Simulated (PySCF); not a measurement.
OSn, charge -1, doublet, geometry from GFN2-xTB (such geometries of metal compounds can be far from the true shape) (a state made from the parent by changing its charge; the spin is typed, not shown lowest) (core potentials on Sn).

Input for PySCF:
```python
from pyscf import gto, scf, dft, solvent

mol = gto.Mole()
mol.atom = '''
    Sn   -0.00000000   -0.00000000   -0.26680010
    O     0.00000000    0.00000000    1.66750065
'''
mol.basis = 'def2-svp'
mol.ecp = {'Sn': 'def2-svp'}
mol.charge = -1
mol.spin = 1
mol.verbose = 4
mol.build()

mf = dft.UKS(mol)
mf.xc = 'b3lyp'
mf = mf.PCM()
mf.with_solvent.method = 'IEF-PCM'
mf.with_solvent.eps = 35.688
mf.with_solvent.vdw_scale = 1.0
mf.kernel()
```

Task: Estimate the nuclear repulsion energy that B3LYP/def2-SVP, IEF-PCM(acetonitrile) (PySCF) returns for this input.

Result: 48.1493 Eh

Task: Give the number of basis functions at the level B3LYP/def2-SVP, IEF-PCM(acetonitrile).

Result: 40

Task: Estimate the total energy that B3LYP/def2-SVP, IEF-PCM(acetonitrile) returns for this input.

Result: -289.6269 Eh

Task: Predict the Mulliken (on the basis functions themselves) charges in atom order from B3LYP/def2-SVP, IEF-PCM(acetonitrile).

Result: Sn1 -0.15, O2 -0.85

Task: What is the computed HOMO energy (B3LYP/def2-SVP, IEF-PCM(acetonitrile))?

Result: -2.77 eV

Task: What <S^2> does B3LYP/def2-SVP, IEF-PCM(acetonitrile) give?

Result: 0.752

These values belong to the state on which the SCF converged, which isn't shown to be the lowest.
